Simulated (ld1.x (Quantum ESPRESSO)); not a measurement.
# Building the TM potential for hafnium (Hf) (PBE, non-relativistic).

The input file (ld1.x (Quantum ESPRESSO) 7.5):

```
&input
   title='Hf', zed=72., rel=0, dft='PBE', iswitch=3,
   config='[Xe] 4f14 5d2 6s2 6p0',
   nld=3, rlderiv=4.55, eminld=-2.0, emaxld=5.0, deld=0.02
 /
 &inputp
   pseudotype=2, tm=.true., lloc=0,
   nlcc=.true., new_core_ps=.true.,
   file_pseudopw='Hf.UPF', file_wfcaegen='ae.wfc', file_wfcncgen='nc.wfc', file_beta='beta', file_chi='chi'
 /
3
6P  2  1   0.00   0.00  4.20  4.20  0.0
5D  3  2   2.00   0.00  2.15  2.15  0.0
6S  1  0   2.00   0.00  2.55  2.55  0.0
 &test
   configts(1)='5d2 6s2 6p0'
 /
```

Command:

```bash
ld1.x < Hf.in > Hf.out
```

Resulting log (shortened: banner, matrices, multipoles, cross overlaps and the repeated all-electron block are left out):

```
Program LD1 v.7.5
     --------------------------- All-electron run ----------------------------

     Hf

     atomic number is 72.00
     dft =PBE   lsd =0 sic =0 latt =0  beta=0.20 tr2=1.0E-14
     Exchange-correlation= PBE
                           (   1   4   3   4   0   0   0)
     mesh =1271 r(mesh) =  99.31870 a.u. xmin = -7.00 dx = 0.01250
     1 Ry =  13.60569312 eV

     n l     nl                  e(Ry)          e(Ha)          e(eV)
     1 0     1S 1( 2.00)     -4424.7262     -2212.3631    -60201.4664
     2 0     2S 1( 2.00)      -722.4566      -361.2283     -9829.5230
     2 1     2P 1( 6.00)      -691.5654      -345.7827     -9409.2270
     3 0     3S 1( 2.00)      -163.1588       -81.5794     -2219.8882
     3 1     3P 1( 6.00)      -148.9482       -74.4741     -2026.5431
     4 0     4S 1( 2.00)       -31.8480       -15.9240      -433.3145
     4 1     4P 1( 6.00)       -25.9903       -12.9952      -353.6162
     3 2     3D 1(10.00)      -122.4663       -61.2331     -1666.2386
     5 0     5S 1( 2.00)        -4.0902        -2.0451       -55.6498
     5 1     5P 1( 6.00)        -2.4816        -1.2408       -33.7642
     4 2     4D 1(10.00)       -15.3648        -7.6824      -209.0481
     4 3     4F 1(14.00)        -1.7254        -0.8627       -23.4752
     5 2     5D 1( 2.00)        -0.2733        -0.1367        -3.7189
     6 0     6S 1( 2.00)        -0.3226        -0.1613        -4.3892
     6 1     6P 1( 0.00)        -0.1104        -0.0552        -1.5016

     final scf error:  6.8E-15 reached in  27 iterations

     Etot =  -28649.953777 Ry,  -14324.976888 Ha, -389802.479074 eV

     Ekin =   28642.234959 Ry,   14321.117480 Ha,  389697.459214 eV
     Encl =  -68227.478287 Ry,  -34113.739144 Ha, -928282.132135 eV
     Eh   =   11521.431095 Ry,    5760.715548 Ha,  156757.055820 eV
     Exc  =    -586.141544 Ry,    -293.070772 Ha,   -7974.861973 eV

     normalization and overlap integrals

     s(1S/1S) =  1.000000  <r> =   0.0210  <r2> =    0.0006  r(max) =   0.0139
     s(2S/2S) =  1.000000  <r> =   0.0890  <r2> =    0.0093  r(max) =   0.0760
     s(2P/2P) =  1.000000  <r> =   0.0753  <r2> =    0.0069  r(max) =   0.0592
     s(3S/3S) =  1.000000  <r> =   0.2268  <r2> =    0.0586  r(max) =   0.2093
     s(3P/3P) =  1.000000  <r> =   0.2167  <r2> =    0.0543  r(max) =   0.1966
     s(4S/4S) =  1.000000  <r> =   0.5080  <r2> =    0.2910  r(max) =   0.4716
     s(4P/4P) =  1.000000  <r> =   0.5166  <r2> =    0.3033  r(max) =   0.4775
     s(3D/3D) =  1.000000  <r> =   0.1904  <r2> =    0.0424  r(max) =   0.1570
     s(5S/5S) =  1.000000  <r> =   1.2413  <r2> =    1.7336  r(max) =   1.1033
     s(5P/5P) =  1.000000  <r> =   1.3915  <r2> =    2.2014  r(max) =   1.2042
     s(4D/4D) =  1.000000  <r> =   0.5376  <r2> =    0.3349  r(max) =   0.4716
     s(4F/4F) =  1.000000  <r> =   0.6518  <r2> =    0.5432  r(max) =   0.4486
     s(5D/5D) =  1.000000  <r> =   2.3459  <r2> =    6.8134  r(max) =   1.6460
     s(6S/6S) =  1.000000  <r> =   3.7800  <r2> =   16.2810  r(max) =   3.1926
     s(6P/6P) =  1.000000  <r> =   5.1690  <r2> =   31.0290  r(max) =   4.1509

     ------------------------ End of All-electron run ------------------------

     --------------------- Generating NC pseudopotential ---------------------

      Generating local pot.: lloc=0, matching radius rcloc =   2.5500

      Computing core charge for nlcc:

       r > 2.04 : true rho core
      Core charge pseudized with two Bessel functions
      Integrated core pseudo-charge :  11.62

      Wfc   6P  rcut= 4.151  Using Troullier-Martins method

      Wfc   5D  rcut= 2.167  Using Troullier-Martins method

     ------------------- End of pseudopotential generation -------------------

     Computing logarithmic derivative in   4.55900
     Computing logarithmic derivative in   4.55900
     Computing the partial wave expansion
       no projector for channel:   0
     R is outside the sphere for l=    1 j= 0.00
     R is outside the sphere for l=    2 j= 0.00

     ---------------------- Testing the pseudopotential ----------------------

     Hf

     atomic number is 72.00   valence charge is  4.00
     dft =PBE   lsd =0 sic =0 latt =0  beta=0.20 tr2=1.0E-14
     mesh =1271 r(mesh) =  99.31870 xmin = -7.00 dx = 0.01250

     n l     nl             e AE (Ry)        e PS (Ry)    De AE-PS (Ry)
     3 2     5D   1( 2.00)       -0.27333       -0.27333       -0.00000
     1 0     6S   1( 2.00)       -0.32260       -0.32260       -0.00000
     2 1     6P   1( 0.00)       -0.11037       -0.11037       -0.00000

     eps = 2.9E-15  iter =  9

     Etot =  -28649.953777 Ry,  -14324.976888 Ha, -389802.479074 eV
     Etotps =   -20.807378 Ry,     -10.403689 Ha,    -283.098801 eV

     Ekin =       5.394176 Ry,       2.697088 Ha,      73.391510 eV
     Encl =      -7.845415 Ry,      -3.922707 Ha,    -106.742308 eV
     Ehrt =       4.743485 Ry,       2.371743 Ha,      64.538406 eV
     Ecxc =     -17.720396 Ry,      -8.860198 Ha,    -241.098275 eV
     (Ecc =     -15.130854 Ry,      -7.565427 Ha,    -205.865760 eV)
     Epseu=      -5.379229 Ry,      -2.689614 Ha,     -73.188134 eV

     ---------------------- End of pseudopotential test ----------------------
```

Generation and configuration tests took about 1.2 s on one core of a shared server CPU.

Transferability test of the new file with ld1.x, input:

```
&input
   title='Hf', zed=72., rel=0, dft='PBE', iswitch=2,
   config='[Xe] 4f14 5d2 6s2 6p0'
 /
 &test
   file_pseudo='Hf.UPF', nconf=8,
   configts(1)='5d2 6s2 6p0',
   configts(2)='5d2 6s1 6p0',
   configts(3)='5d2 6s0 6p0',
   configts(4)='5d1 6s0 6p0',
   configts(5)='5d2 6s0 6p2',
   configts(6)='5d1 6s2 6p0',
   configts(7)='5d2 6s0 6p1',
   configts(8)='5d2 6s1.5 6p0'
 /
```

```bash
ld1.x < Hf.test.in > Hf.test.out
```

Pseudopotential blocks of its output, shortened (energy terms left out):

```
     ---------------------- Testing the pseudopotential ----------------------

     n l     nl             e AE (Ry)        e PS (Ry)    De AE-PS (Ry)
     3 2     5D   1( 2.00)       -0.27333       -0.27333       -0.00000
     1 0     6S   1( 2.00)       -0.32260       -0.32260       -0.00000
     2 1     6P   1( 0.00)       -0.11037       -0.11037       -0.00000

     eps = 3.1E-15  iter =  9

     Etot =  -28649.953777 Ry,  -14324.976888 Ha, -389802.479074 eV
     Etotps =   -20.807378 Ry,     -10.403689 Ha,    -283.098801 eV

     ---------------------- End of pseudopotential test ----------------------

          ---------------------- Testing the pseudopotential ----------------------

     n l     nl             e AE (Ry)        e PS (Ry)    De AE-PS (Ry)
     3 2     5D   1( 2.00)       -0.73814       -0.73697       -0.00116
     1 0     6S   1( 1.00)       -0.72303       -0.72378        0.00076
     2 1     6P   1( 0.00)       -0.46047       -0.46122        0.00074

     eps = 3.6E-15  iter = 12

     Etot =  -28649.434825 Ry,  -14324.717413 Ha, -389795.418381 eV
     Etotps =   -20.288161 Ry,     -10.144081 Ha,    -276.034494 eV
     dEtot_ae =       0.518951 Ry
     dEtot_ps =       0.519217 Ry,   Delta E=      -0.000266 Ry

     ---------------------- End of pseudopotential test ----------------------

          ---------------------- Testing the pseudopotential ----------------------

     n l     nl             e AE (Ry)        e PS (Ry)    De AE-PS (Ry)
     3 2     5D   1( 2.00)       -1.26974       -1.27222        0.00249
     1 0     6S   1( 0.00)       -1.16627       -1.17096        0.00469
     2 1     6P   1( 0.00)       -0.85488       -0.85893        0.00406

     eps = 1.3E-17  iter =  7

     Etot =  -28648.493805 Ry,  -14324.246903 Ha, -389782.615153 eV
     Etotps =   -19.344863 Ry,      -9.672431 Ha,    -263.200269 eV
     dEtot_ae =       1.459971 Ry
     dEtot_ps =       1.462515 Ry,   Delta E=      -0.002544 Ry

     ---------------------- End of pseudopotential test ----------------------

          ---------------------- Testing the pseudopotential ----------------------

     n l     nl             e AE (Ry)        e PS (Ry)    De AE-PS (Ry)
     3 2     5D   1( 1.00)       -2.05280       -2.09072        0.03791  !
     1 0     6S   1( 0.00)       -1.76369       -1.78692        0.02324  !
     2 1     6P   1( 0.00)       -1.38496       -1.39692        0.01196  !

     eps = 1.4E-17  iter =  7

     Etot =  -28646.840798 Ry,  -14323.420399 Ha, -389760.124846 eV
     Etotps =   -17.673083 Ry,      -8.836541 Ha,    -240.454537 eV
     dEtot_ae =       3.112978 Ry
     dEtot_ps =       3.134296 Ry,   Delta E=      -0.021317 Ry

     ---------------------- End of pseudopotential test ----------------------

          ---------------------- Testing the pseudopotential ----------------------

     n l     nl             e AE (Ry)        e PS (Ry)    De AE-PS (Ry)
     3 2     5D   1( 2.00)       -0.41565       -0.41992        0.00427
     1 0     6S   1( 0.00)       -0.41660       -0.41734        0.00074
     2 1     6P   1( 2.00)       -0.18631       -0.18598       -0.00033

     eps = 5.7E-15  iter = 21

     Etot =  -28649.510368 Ry,  -14324.755184 Ha, -389796.446188 eV
     Etotps =   -20.363083 Ry,     -10.181541 Ha,    -277.053853 eV
     dEtot_ae =       0.443409 Ry
     dEtot_ps =       0.444296 Ry,   Delta E=      -0.000887 Ry

     ---------------------- End of pseudopotential test ----------------------

          ---------------------- Testing the pseudopotential ----------------------

     n l     nl             e AE (Ry)        e PS (Ry)    De AE-PS (Ry)
     3 2     5D   1( 1.00)       -0.88828       -0.90213        0.01385  !
     1 0     6S   1( 2.00)       -0.80264       -0.80253       -0.00011
     2 1     6P   1( 0.00)       -0.51724       -0.51351       -0.00373

     eps = 9.4E-15  iter = 14

     Etot =  -28649.385415 Ry,  -14324.692708 Ha, -389794.746124 eV
     Etotps =   -20.232792 Ry,     -10.116396 Ha,    -275.281165 eV
     dEtot_ae =       0.568361 Ry
     dEtot_ps =       0.574586 Ry,   Delta E=      -0.006224 Ry

     ---------------------- End of pseudopotential test ----------------------

          ---------------------- Testing the pseudopotential ----------------------

     n l     nl             e AE (Ry)        e PS (Ry)    De AE-PS (Ry)
     3 2     5D   1( 2.00)       -0.80660       -0.80901        0.00242
     1 0     6S   1( 0.00)       -0.76927       -0.77059        0.00132
     2 1     6P   1( 1.00)       -0.50217       -0.50249        0.00032

     eps = 7.8E-15  iter = 11

     Etot =  -28649.169951 Ry,  -14324.584976 Ha, -389791.814584 eV
     Etotps =   -20.022809 Ry,     -10.011405 Ha,    -272.424197 eV
     dEtot_ae =       0.783826 Ry
     dEtot_ps =       0.784569 Ry,   Delta E=      -0.000743 Ry

     ---------------------- End of pseudopotential test ----------------------

          ---------------------- Testing the pseudopotential ----------------------

     n l     nl             e AE (Ry)        e PS (Ry)    De AE-PS (Ry)
     3 2     5D   1( 2.00)       -0.49650       -0.49569       -0.00081
     1 0     6S   1( 1.50)       -0.51703       -0.51725        0.00022
     2 1     6P   1( 0.00)       -0.27881       -0.27904        0.00023

     eps = 5.2E-15  iter = 12

     Etot =  -28649.744400 Ry,  -14324.872200 Ha, -389799.630356 eV
     Etotps =   -20.597965 Ry,     -10.298983 Ha,    -280.249594 eV
     dEtot_ae =       0.209377 Ry
     dEtot_ps =       0.209413 Ry,   Delta E=      -0.000036 Ry

     ---------------------- End of pseudopotential test ----------------------
```
